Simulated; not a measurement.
Values are calculated unless marked as measured or tabulated.
The neodymium ion Nd4+, 56 electrons, occupied as [Kr] 4d10 4f2 5s2 5p4 5f2 (not the ground configuration).

Code: a radial shooting solver on a logarithmic mesh with Libxc functionals. Model: scalar-relativistic Kohn-Sham, r2SCAN, spin-polarised, spherical densities, finite nucleus; open shells are filled with parallel spins first (spin-orbit coupling, left out, can overturn this in heavy ions); meta-GGA in the generalised Kohn-Sham scheme; Fermi nuclear charge, rms radius 4.9123 fm.

Energy parts (eV):
part                      energy
total                 -261723.59
kinetic                278563.06
electron-nucleus      -632112.07
Hartree                 97819.14
exchange-correlation    -5993.72

Orbitals (lengths in bohr, moments of r in powers of bohr; r(max) is where P^2 peaks):
\begin{tabular}{lrrrr}
orbital & occ. & eigenvalue (eV) & r(max) & <r^4> \\ \hline
1s up & 1 & -43533.37 & 0.01510 & 1.529e-06 \\
1s down & 1 & -43533.12 & 0.01510 & 1.529e-06 \\
2s up & 1 & -7116.971 & 0.08546 & 0.0002490 \\
2s down & 1 & -7116.933 & 0.08546 & 0.0002490 \\
2p up & 3 & -6365.854 & 0.06893 & 0.0001836 \\
2p down & 3 & -6365.691 & 0.06894 & 0.0001836 \\
3s up & 1 & -1605.138 & 0.2434 & 0.009881 \\
3s down & 1 & -1604.061 & 0.2434 & 0.009861 \\
3p up & 3 & -1366.951 & 0.2385 & 0.01035 \\
3p down & 3 & -1365.822 & 0.2385 & 0.01033 \\
3d up & 5 & -1036.521 & 0.1964 & 0.008505 \\
3d down & 5 & -1035.581 & 0.1963 & 0.008473 \\
4s up & 1 & -375.9442 & 0.5642 & 0.2463 \\
4s down & 1 & -373.0779 & 0.5644 & 0.2463 \\
4p up & 3 & -297.0471 & 0.5882 & 0.3198 \\
4p down & 3 & -294.1828 & 0.5883 & 0.3189 \\
4d up & 5 & -184.3433 & 0.6150 & 0.5075 \\
4d down & 5 & -181.3529 & 0.6151 & 0.5026 \\
5s up & 1 & -96.4578 & 1.271 & 6.185 \\
5s down & 1 & -92.1848 & 1.273 & 6.350 \\
5p up & 3 & -74.4744 & 1.399 & 9.656 \\
5p down & 1 & -70.2986 & 1.402 & 9.853 \\
4f up & 2 & -63.3449 & 0.6333 & 1.877 \\
4f down & 0 & -59.8700 & 0.6325 & 1.795 \\
5d up & 0 & -44.8137 & 1.696 & 25.22 \\
5d down & 0 & -40.4587 & 1.687 & 25.24 \\
6s up & 0 & -35.1882 & 2.743 & 114.0 \\
6s down & 0 & -30.4686 & 2.812 & 131.5 \\
6p up & 0 & -28.8280 & 3.105 & 186.1 \\
5f up & 2 & -20.7966 & 2.849 & 195.8 \\
6f up & 0 & -11.6154 & 5.999 & 2168 \\
\end{tabular}

The highest occupied level is 5f up at -20.797 eV. The configuration is held as typed, so some empty levels lie below it. Spin moment in Bohr magnetons: 6.

The calculation behind this took 0.21 s on one thread (processor not recorded).
